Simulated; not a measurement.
## Ligand exchange: GaH2Cl + C4H11N → GaH2(NH2) + C4H9Cl

Gas-phase species: GaH2Cl `[Cl][GaH2]`, singlet; C4H11N (butylamine) `CCCCN`, singlet; GaH2(NH2), singlet; C4H9Cl (1-chlorobutane) `CCCCCl`, singlet. The partners trade Cl for NH2: Ga–Cl and C–NH2 bonds give way to Ga–NH2 and C–Cl.

Shapes, held fixed at every level: PBE0-D4/def2-TZVP. Flexible molecules stand in one conformer, not always the lowest. Programs: an electronic-structure code. Electronic energies: no zero-point or thermal term.

| level | kind | ΔE (kJ/mol) | less CCSD(T)/def2-TZVPP |
| --- | --- | --- | --- |
| HF/def2-TZVPP | Hartree–Fock | +73.0 | +18.4 |
| PBE0-D4/def2-TZVPP | global hybrid | +59.6 | +5.0 |
| wB97M-V/def2-TZVPP | range-separated hybrid | +58.0 | +3.4 |
| wB97X-V/def2-TZVPP | range-separated hybrid | +58.1 | +3.5 |
| B2PLYP/def2-TZVPP | double hybrid | +53.9 | -0.7 |
| MP2/def2-TZVPP | perturbation theory | +52.0 | -2.6 |
| CCSD/def2-TZVPP | coupled cluster or CI | +57.6 | +3.0 |
| CCSD(T)/def2-TZVPP | coupled cluster or CI | +54.6 | 0.0 |

The highest level, CCSD(T)/def2-TZVPP, gives ΔE = +54.6 kJ/mol; the levels span +52.0 to +73.0. The column of differences is taken from that level and isn't an error. No measured value is set beside it here. Relativity is left out for Ga. Outer-core shells of Ga are correlated, in sets that cover them unevenly.

Timing: 23 timed runs behind this (inputs of 4 to 16 atoms) took 0.45 s to 2.9 min of wall time each (median 2.7 s), on 4 threads of various AMD EPYC, Arm Neoverse and Intel Xeon processors. Of these: PBE0-D4/def2-TZVPP single point (4 runs), 0.45 to 1.9 s each; CCSD(T)/def2-TZVPP single point (4 runs), 1.4 s to 2.9 min each. This isn't a like-for-like benchmark. The hosts were shared, so the times are rough. The program was a development build.
